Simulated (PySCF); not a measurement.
C3H5F3O.
SMILES with atom numbers: `[CH3:1][O:2][C@H:3]([F:4])[CH:5]([F:6])[F:7]` (hydrogens: H8, H9, H10 on C1; H11 on C3; H12 on C5)

Computed with PySCF, PBE0-D3(BJ)/def2-SVP geometry optimisation, gas phase.

What internal coordinates does the optimisation give?

```json
{"bond": "C1–O2", "length (Å)": "1.407", "order": "single"}
{"bond": "O2–C3", "length (Å)": "1.353", "order": "single"}
{"bond": "C3–F4", "length (Å)": "1.376", "order": "single"}
{"bond": "C3–C5", "length (Å)": "1.521", "order": "single"}
{"bond": "C5–F6", "length (Å)": "1.347", "order": "single"}
{"bond": "C5–F7", "length (Å)": "1.340", "order": "single"}
{"bond": "C1–H8, C1–H9, C1–H10", "length (Å)": "1.101", "order": "single"}
{"bond": "C3–H11", "length (Å)": "1.110", "order": "single"}
{"bond": "C5–H12", "length (Å)": "1.104", "order": "single"}
```

Bonds in one row agree within 0.01 Å and their mean is given. Orders are formal, as drawn. A selection of angles:
```json
{"angle": "O2–C1–H8", "degrees": "111.3"}
{"angle": "O2–C1–H10", "degrees": "107.2"}
{"angle": "H8–C1–H9", "degrees": "109.0"}
{"angle": "C1–O2–C3", "degrees": "114.8"}
{"angle": "O2–C3–F4", "degrees": "111.5"}
{"angle": "O2–C3–C5", "degrees": "109.3"}
{"angle": "O2–C3–H11", "degrees": "112.3"}
{"angle": "F4–C3–C5", "degrees": "107.6"}
{"angle": "F4–C3–H11", "degrees": "106.7"}
{"angle": "C5–C3–H11", "degrees": "109.2"}
{"angle": "C3–C5–F6", "degrees": "109.0"}
{"angle": "C3–C5–F7", "degrees": "110.5"}
{"angle": "C3–C5–H12", "degrees": "110.3"}
{"angle": "F6–C5–F7", "degrees": "108.8"}
{"angle": "F6–C5–H12", "degrees": "109.2"}
{"angle": "F7–C5–H12", "degrees": "109.0"}
```

Torsions: C1–O2–C3–F4 -71° (synclinal); O2–C3–C5–F6 -70° (synclinal).

Of the pairs four or more bonds apart, F4···H8 is among the closest relative to their van der Waals radii: 2.62 Å, 98 % of the sum of Bondi's values. The C–O distances run from 1.353 Å (O2–C3, drawn single) to 1.407 Å (C1–O2, drawn single), a spread of 0.054 Å. The C–F distances run from 1.340 Å (C5–F7, drawn single) to 1.376 Å (C3–F4, drawn single), a spread of 0.036 Å.

Point group: C1 (no symmetry element, even within 0.4 Å). Not checked by PBE0-D3(BJ)/def2-SVP frequencies. The numbers are those of one conformer.

The PBE0-D3(BJ)/def2-SVP geometry optimisation behind this (12 atoms in its input) needed 56 s of wall time on one thread of Arm Neoverse V2, with a peak memory of 0.51 GiB. The host was shared with other jobs.
